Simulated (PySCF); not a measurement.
C7H13N.
Cartesian coordinates in Å at the GFN2-xTB level; atoms count from 1:
```xyz
21
C7H13N angstrom
C      2.8482    1.0962   -0.6210
N      1.7196    0.7105   -0.9942
C      1.2319   -0.5821   -0.6039
C      0.0507   -0.4012    0.3308
C      0.3899   -0.6124    1.7779
C     -1.1532   -0.0548   -0.1213
C     -1.4060    0.2335   -1.5742
C     -2.3588    0.0748    0.7688
H      3.1780    2.0854   -0.9037
H      3.5447    0.4931   -0.0237
H      2.0070   -1.1865   -0.1055
H      0.9139   -1.0978   -1.5140
H      1.3249   -0.1026    2.0087
H      0.5290   -1.6740    1.9892
H     -0.3780   -0.2219    2.4378
H     -2.2343    0.9309   -1.6754
H     -1.6734   -0.6830   -2.1032
H     -0.5284    0.6665   -2.0435
H     -3.2658   -0.0673    0.1860
H     -2.3983    1.0695    1.2144
H     -2.3504   -0.6600    1.5696
```

Computed at PBE0/pcSseg-1 (PySCF, non-relativistic), with Q(14N) = 0.02044 b: N2, 14N (I = 1): χzz = -5.557 MHz, η = 0.483.

Question: Where would the pure quadrupole (NQR) lines of 14N at N2 fall for the rigid, isolated species?

Answer: From ν± = (3/4)|χ|(1 ± η/3) and ν0 = |χ|η/2: ν+ 4.839 MHz, ν− 3.497 MHz, ν0 1.341 MHz (imine nitrogen).

In a crystal, neighbours and librations shift these lines. GFN2-xTB bond lengths can be off by several hundredths of an ångström, more for odd bonds, and the gradients follow them. A larger basis could move these couplings by a tenth or more.

One conformer stands for the species.

Cost: the PBE0/pcSseg-1 NMR shielding run behind this (21 atoms in its input) needed 32 s of wall time on one thread (processor not recorded).
